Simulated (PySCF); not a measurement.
# Gd(NCS)3 at several levels of theory

Computed with PySCF 2.14.0 (density fitting, no spin-orbit coupling) at the geometry relaxed with PBE:

```xyz
10
Gd(NCS)3 (singlet in the valence; each metal's 4f electrons, 7 of them, lie in its core potential, out of spins and levels)
Gd    0.0000    0.0000    0.0000
N     2.2153    0.0000    0.0000
C     3.4347    0.0000    0.0000
S     5.0222    0.0000    0.0000
N    -1.1077    1.9185    0.0000
C    -1.7173    2.9745    0.0000
S    -2.5111    4.3494    0.0000
N    -1.1077   -1.9185    0.0000
C    -1.7174   -2.9745    0.0000
S    -2.5111   -4.3493    0.0000
```

| level | basis | state | HOMO (eV) | gap (eV) | charge on Gd1 (e) | population of f-type functions on Gd1 (polarisation alone where 4f lies in the core) | dipole about the centre of mass (D) | largest force component (eV/Å) |
| --- | --- | --- | --- | --- | --- | --- | --- | --- |
| PBE | Gd lcecp-1-SVP with ECP53, N def2-SVP, C def2-SVP, S def2-SVP | singlet | -6.14 | 2.55 | 1.19 | 0.06 | 0.00 | 0.00 |
| B3LYP | the same | singlet | -6.96 | 3.76 | 1.30 | 0.06 | 0.00 | 1.15 |
| BP86 | the same | singlet | -6.24 | 2.76 | 1.20 | 0.06 | 0.00 | 0.12 |
| TPSSh | the same | singlet | -6.69 | 3.53 | 1.38 | 0.06 | 0.00 | 0.86 |
| PBE | Gd lcecp-1-TZVP with ECP53, N def2-TZVP, C def2-TZVP, S def2-TZVP | singlet | -6.27 | 2.60 | 1.63 | 0.06 | 0.00 | 0.76 |

In the lcecp rows the 4f levels are missing from HOMO and gap, and the state counts the valence alone.

Charges are Mulliken's, which hang on the basis. The relaxation used the grid (50, 194), these runs (75, 302) or, all-electron (x2c bases, spin-free X2C Hamiltonian), (99, 590).

**Question.** What does TPSS with Gd lcecp-1-SVP with ECP53, N def2-SVP, C def2-SVP, S def2-SVP give here?

**Answer.** state singlet, HOMO (eV) -6.25, gap (eV) 2.84, charge on Gd1 (e) 1.31, population of f-type functions on Gd1 (polarisation alone where 4f lies in the core) 0.06, dipole about the centre of mass (D) 0.00, largest force component (eV/Å) 0.37. Time: 13 s on 4 threads of Arm Neoverse V2, on a shared host, from an already converged density.

In the first row's basis the gap widens with exact exchange: 2.6 to 2.8 eV for PBE, BP86, TPSS (none); 3.5 to 3.8 eV for TPSSh, B3LYP (a fixed share).

A frequency check found unstable modes (1, the lowest at -11 cm⁻¹), so the relaxed geometry is a saddle point, or these are noise. An lcecp potential fixes the number of 4f electrons, so in runs with it no electron can move into or out of that shell.
